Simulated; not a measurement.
Calculated with an electronic-structure code (gas phase, PBE0-D4/def2-TZVP geometries, no zero-point term in ΔE). CBS: MP2 limit from def2 TZ/QZ plus the TZ coupled-cluster correction, frozen cores. This one scheme is used for every species. Functionals use def2-TZVPP. B3LYP here is the variant with VWN-RPA as its local correlation; programs differ in this. HSE06 is defined as in plane-wave codes. For Ti outer-core shells are correlated without core-valence functions, which leaves a few kJ/mol of doubt a bond. Scalar relativity is left out up to krypton. Each species was taken in one conformer, which may not be the lowest.

Reaction (ligand exchange at a Ti–O bond): `C[O][Ti]([O]C)([O]C)[O]C` + HCl → `C[O][Ti]([Cl])([O]C)[O]C` + CH₃OH

`C[O][Ti]([O]C)([O]C)[O]C`:

Cartesian coordinates in Å:
```
C 2.593 0.852 1.346
O 1.677 0.517 0.356
Ti 0.000 0.000 0.000
O -0.960 0.078 1.511
C -1.827 -0.600 2.360
O -0.034 -1.681 -0.617
C -0.263 -2.499 -1.717
O -0.685 1.086 -1.248
C -0.502 2.248 -1.989
H 3.131 1.764 1.068
H 2.095 1.024 2.308
H 3.327 0.048 1.475
H -1.509 -0.474 3.400
H -1.849 -1.673 2.134
H -2.844 -0.204 2.262
H -0.883 -3.354 -1.426
H 0.684 -2.882 -2.113
H -0.779 -1.955 -2.518
H -0.740 2.063 -3.042
H -1.164 3.041 -1.624
H 0.533 2.602 -1.926
```

HCl:

Cartesian coordinates in Å:
```
Cl -0.205 0.291 -0.532
H 0.205 -0.291 0.532
```

`C[O][Ti]([Cl])([O]C)[O]C`:

```xyz
17

C    -2.807    0.188    0.204
O    -1.627   -0.209   -0.422
Ti    0.040    0.167   -0.877
Cl    0.141    0.586   -3.075
O     1.079   -1.211   -0.488
C     1.190   -2.553   -0.131
O     0.588    1.587    0.022
C     1.578    2.202    0.786
H    -3.585    0.358   -0.546
H    -3.147   -0.597    0.887
H    -2.659    1.111    0.773
H     0.212   -2.976    0.120
H     1.616   -3.123   -0.963
H     1.851   -2.654    0.735
H     2.361    1.488    1.062
H     1.139    2.616    1.699
H     2.032    3.019    0.215
```

CH₃OH:

Z-matrix (Å, degrees):
```
C
O 1 1.409
H 1 1.097 2 112.4
H 1 1.090 2 107.0 3 -118.5
H 1 1.097 2 112.4 3 123.0
H 2 0.959 1 108.5 3 -61.6
```

| level | ΔE (kJ/mol) | difference from CCSD(T)/CBS |
| --- | --- | --- |
| LDA (SPW92) | -36.6 | 5.5 |
| PBE-D4 | -40.8 | 1.3 |
| revPBE-D4 | -39.5 | 2.6 |
| BLYP-D4 | -35.8 | 6.3 |
| B97M-V | -44.4 | -2.3 |
| PBE0-D4 | -44.2 | -2.1 |
| B3LYP-D4 | -38.9 | 3.2 |
| r2SCANh-D4 | -43.9 | -1.8 |
| r2SCAN0-D4 | -45.0 | -2.9 |
| HSE06-D4 | -44.6 | -2.5 |
| BHLYP-D4 | -41.6 | 0.5 |
| CAM-B3LYP-D4 | -36.1 | 6.0 |
| ωB97X-V | -40.1 | 2.0 |
| ωB97M-V | -41.6 | 0.5 |
| B2PLYP | -44.2 | -2.1 |
| PBE-QIDH | -47.9 | -5.8 |
| PBE | -42.8 | -0.7 |
| revPBE | -44.8 | -2.7 |
| BLYP | -39.4 | 2.7 |
| r2SCAN | -44.0 | -1.9 |
| PBE0 | -46.0 | -3.9 |
| B3LYP | -41.6 | 0.5 |
| r2SCANh | -44.9 | -2.8 |
| HSE06 | -46.3 | -4.2 |
| BHLYP | -43.0 | -0.9 |
| CAM-B3LYP | -37.9 | 4.2 |
| LC-ωPBE | -40.3 | 1.8 |
| RPA@PBE/def2-TZVPP | -35.9 | 6.2 |
| HF/def2-SVP | -32.6 | 9.5 |
| CCSD/def2-SVP | -19.3 | 22.8 |
| CCSD(T)/def2-SVP | -22.2 | 19.9 |
| HF/def2-TZVPP | -44.5 | -2.4 |
| MP2/def2-TZVPP | -46.3 | -4.2 |
| SCS-MP2/def2-TZVPP | -43.0 | -0.9 |
| CCSD/def2-TZVPP | -36.7 | 5.4 |
| HF/def2-QZVPP | -44.6 | -2.5 |
| MP2/def2-QZVPP | -48.0 | -5.9 |
| SCS-MP2/def2-QZVPP | -44.8 | -2.7 |
| MP2/CBS(def2) | -49.2 | -7.1 |
| CCSD/CBS(def2) | -39.5 | 2.6 |
| CCSD(T)/CBS | -42.1 | 0 |

Largest T1 diagnostic among the species: 0.022, so the coupled-cluster value is less sure than usual.

From BLYP to BHLYP (50 % exact exchange), in def2-TZVPP and without D4, ΔE moves by −3.6 kJ/mol. Leaving LDA and LC-ωPBE aside and taking each functional with its dispersion term where it has one, the values spread over 12.1 kJ/mol, from PBE-QIDH to BLYP-D4. LDA lies +6.2 kJ/mol from PBE without D4. At CCSD(T), def2-SVP lies +19.9 kJ/mol from the extrapolated value and def2-TZVPP +2.9 kJ/mol.

CCSD(T)/CBS has its own doubt, a few kJ/mol and more with outer-core shells, so smaller differences from it don't rank the levels.

Wall-clock times of runs on species here (2 to 21 atoms): revPBE-D4/def2-TZVPP single point (4 runs), 0.2 to 5 s each on 2 to 4 threads, plus one NVIDIA H100 GPU for 2 of the runs; BHLYP-D4/def2-TZVPP single point (4 runs), 0.25 to 5.5 s each on 2 to 4 threads, plus one NVIDIA H100 GPU for 2 of the runs; B3LYP-D4/def2-TZVPP single point (4 runs), 0.25 to 7.5 s each on 2 to 4 threads, plus one NVIDIA H100 GPU for 2 of the runs; wB97X-V/def2-TZVPP single point (4 runs), 0.6 to 9 s each on 2 to 4 threads, plus one NVIDIA H100 GPU for 2 of the runs; MP2/def2-QZVPP single point (2 runs), 6.5 to 9.5 s each on one NVIDIA H100 GPU, with 4 threads; CCSD(T)/def2-QZVPP single point (2 runs), 0.95 to 87 s each on 2 threads. The processor was AMD EPYC 7R13 (where recorded). Some hosts and some GPUs were shared, and the program was a development build.
